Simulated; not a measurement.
Spin states of KI, started from a rough parent molecule geometry. Each multiplicity (1, 3) was relaxed separately from this start (or a copy with other small noise):

```xyz
2

K     -1.0518    -0.7274    -0.9183
I      1.0518     0.7274     0.9183
```

Charge 0. Energies are electronic, without zero-point terms. Runs at multiplicity 5 are not shown (unconverged, doubtful or too high), so this orders the listed states alone. The multiplicity alone is fixed; the spatial state is the one that the search reached.

Results with CAM-B3LYP/def2-TZVP with def2 ECPs (unrestricted):

```csv
state,ΔE (kcal/mol),<S²>,point group,bonding,Hessian
singlet,0.0,0.00,C∞v,same bonds,minimum
triplet,78.2,2.00,C∞v,separated K + I (closest contact K···I 5.5 Å),shallow minimum of a very loose contact (lowest mode 8 cm⁻¹)
```

- singlet: Bonds (Å): K1–I2 3.076.
- triplet: Shortest distance (Å): K1···I2 5.49.

Spin–orbit coupling is left out, which matters for heavy atoms.
triplet: Which piece holds the spin is not read from the run.
triplet: Distances between the pieces and their soft modes are only loosely converged.
